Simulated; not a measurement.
Effect of the nuclear size on the berkelium ion Bk+, [Rn] 5f9 7s1. Method: Dirac Kohn-Sham, BLYP, spin-unpolarised, spherical densities, finite nucleus; open shells fill j = l - 1/2 first; Fermi nuclear charge, rms radius 5.82 fm; computed with a radial shooting solver on a logarithmic mesh with Libxc functionals. The rms radius is varied about that value; shifts are against it.

rms radius (fm),total energy shift (eV),density at nucleus (e/bohr^3),1s1/2 shift (meV),2s1/2 shift (meV),6s1/2 shift (meV),6p1/2 shift (meV),7s1/2 shift (meV),5f7/2 shift (meV),7p1/2 (empty) shift (meV)
4.6639,-216,1.09e+07,-82400,-14700,-49.3,-1.56,-4.47,4.87,0.543
5.2687,-105,1.008e+07,-39900,-7110,-23.9,-0.758,-2.17,2.36,0.263
5.8153,0,9.456e+06,0.000,0.000,0.000,0.000,0.000,0.000,0.000
6.2922,94.5,8.988e+06,36000,6400,21.5,0.690,1.95,-2.13,-0.236
7.0598,252,8.344e+06,96000,17100,57.3,1.86,5.20,-5.67,-0.628

Slopes of the eigenvalues against <r^2> in GHz/fm^2, as finite differences over the two radii next to the reference (eigenvalue slopes, not the field-shift constants of lines): 1s1/2 1550000, 2s1/2 276000, 6s1/2 927, 6p1/2 29.6, 7s1/2 84.1, 5f7/2 -91.7, 7p1/2 (empty) -10.2.

Timing: 5 timed runs behind this took 0.16 to 0.17 s of wall time each (median 0.17 s), on one thread (processor not recorded).
